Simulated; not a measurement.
By single points with B3LYP-D3(BJ)/def2-SVP this is an excited spin state. This state lies 1.04 eV above the relaxed state of multiplicity 1. The geometry has D3h symmetry (within 0.05 Å) and had no frequency check at the DFT level, so a distortion to lower symmetry isn't ruled out.

Species: aza-[2]triangulene (central N), multiplicity 3 `C1=CC2=CC=CC3=CC=CC(=C1)N23` (charge 0, multiplicity 3).

Task: Give a relaxed geometry from B3LYP-D3(BJ)/def2-SVP run with an electronic-structure code.

Result: the end point of this relaxation (outside a Z-matrix the atoms follow the SMILES, hydrogens last).
Z-matrix (Å, degrees):
```
N
C 1 1.4243
C 2 1.4029 1 118.76
H 3 1.0911 2 117.13 1 -179.99
C 3 1.3987 4 120.97 2 -180.00
H 5 1.0905 3 120.66 4 0.01
C 5 1.3986 6 120.66 3 -179.99
H 7 1.0911 5 120.97 6 -0.01
C 7 1.4029 8 117.13 5 -180.00
C 9 1.4029 7 122.48 8 0.00
H 10 1.0911 9 117.13 7 0.00
C 10 1.3986 11 120.97 9 180.00
H 12 1.0905 10 120.66 11 0.00
C 12 1.3987 13 120.66 10 180.00
H 14 1.0911 12 120.97 13 0.00
C 14 1.4029 15 117.13 12 -180.00
C 2 1.4029 3 122.48 4 0.00
H 17 1.0911 2 117.13 3 0.00
C 17 1.3986 18 120.97 2 180.00
H 19 1.0905 17 120.66 18 0.00
C 19 1.3986 20 120.66 17 180.00
H 21 1.0911 19 120.97 20 0.00
```
